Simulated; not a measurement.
Coulomb parameter of the 5f shell of the einsteinium ion Es2+ in the model configuration [Rn] 5f10 7s1, as a second difference U = [E(n + 1) + E(n - 1) - 2 E(n)] / (1)^2 with all orbitals relaxed. "Bare": the charge of the atom changes with n. "Screened": the 7s shell takes up the change at fixed total charge, which measures U(5f,5f) + U(7s,7s) - 2 U(5f,7s). Method: Dirac Kohn-Sham, LDA (Slater exchange, Perdew-Wang correlation), spin-unpolarised, spherical densities, finite nucleus; open shells are shared between the two j in proportion to 2j + 1; Fermi nuclear charge, rms radius 5.85 fm (estimated from 0.836 A^(1/3) + 0.57 fm); computed with a radial shooting solver on a logarithmic mesh with Libxc functionals.

case         configuration  E - E(n) (eV)
start        [Rn] 5f10 7s1          0.000
bare +1      [Rn] 5f11 7s1        -18.019
bare -1       [Rn] 5f9 7s1         32.623
screened +1      [Rn] 5f11         -5.287
screened -1   [Rn] 5f9 7s2          9.667

U(bare) = 14.604 eV, U(screened by 7s) = 4.380 eV.

Cost: 5 timed runs behind this took 0.26 to 0.27 s of wall time each (median 0.26 s), on one thread (processor not recorded).
